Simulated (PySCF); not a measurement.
A small calculation by hand: chemical shift, span and skew from a shielding tensor

AlH6O2Si2, SMILES [SiH3][O][Al+][O][SiH3], charge +1. Atoms are numbered in the order given.

```xyz
11

Al     0.0000     0.0000     0.0000
O      0.0000     0.0000     1.6198
Si     0.0000     0.0000     3.3402
H      0.9973     1.0198     3.7467
H      0.3845    -1.3736     3.7467
H     -1.3818     0.3538     3.7467
O      0.0000     0.0000    -1.6198
Si     0.0000     0.0000    -3.3402
H      0.9973    -1.0198    -3.7467
H      0.3845     1.3736    -3.7467
H     -1.3818    -0.3538    -3.7467
```
Charge +1, spin multiplicity 1.

Coordinates come from a PBE0-D3(BJ)/def2-SVP optimisation. The multiplicity is an assumed one; no other spin state was optimised. The isomer is the one that the SMILES or the coordinates give; other isomers of the formula were not compared. Other conformers were not sampled.

GIAO shieldings from PySCF with PBE/pcSseg-1, non-relativistic, no solvent. The symmetric part of the tensor of Si3 has the principal values 276.0, 276.0, 423.7 ppm. The same nucleus in TMS has σ = 335.4 ppm at this level (PySCF, at its B3LYP-D3(BJ)/def2-TZVP geometry).

Task: Work out the isotropic shielding, the ²⁹Si shift against TMS, the span and the skew.

Result: 
σ(iso) = (σ11 + σ22 + σ33)/3 = 325.2 ppm. δ = σ(ref) − σ(iso) = 335.4 − (325.2) = 10.2 ppm.
Span Ω = σ33 − σ11 = 147.7 ppm. Skew κ = 3(σ(iso) − σ22)/Ω = 1.00, an axial tensor. Tumbling in solution averages the tensor to δ; in a static solid the shielding alone would spread this spin-1/2 line over Ω.
